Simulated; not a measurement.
Correlation energies from several functionals, in hartree. Species: Rf4+ [Rn] 5f14; Au+ [Xe] 4f14 5d10; Ge4+ [Ar] 3d10; Os3+ [Xe] 4f14 5d5. All-electron calculation, non-relativistic Kohn-Sham, exchange-only PBE, spin-polarised, spherical densities, point nucleus. Program: a radial shooting solver on a logarithmic mesh with Libxc functionals. Every spin shell is full or empty, so the densities are truly spherical. Functionals are evaluated on that one density, not self-consistently.

| functional | Rf4+ | Au+ | Ge4+ | Os3+ |
|---|---|---|---|---|
| PW92 | -11.042 | -8.1706 | -2.6707 | -7.6521 |
| VWN5 | -11.085 | -8.2040 | -2.6835 | -7.6845 |
| Chachiyo | -10.934 | -8.0807 | -2.6330 | -7.5641 |
| PBE | -6.6512 | -4.8122 | -1.4072 | -4.4689 |
| LYP | -5.6488 | -4.2615 | -1.4040 | -3.9615 |
| PW91 | -7.1159 | -5.1611 | -1.5314 | -4.8021 |
| OP (B88) | -5.5851 | -4.1822 | -1.3746 | -3.8797 |
| TPSS | -6.6479 | -4.8098 | -1.4102 | -4.4645 |
| revTPSS | -6.6910 | -4.8496 | -1.4285 | -4.5000 |
| SCAN | -6.7072 | -4.8447 | -1.4002 | -4.5027 |
| r2SCAN | -6.7066 | -4.8577 | -1.4087 | -4.5170 |
| Tao-Mo | -6.5355 | -4.7046 | -1.3448 | -4.3657 |

Time and hardware: 4 timed runs behind this needed 0.22 to 0.47 s of wall time each, on one thread (processor not recorded).
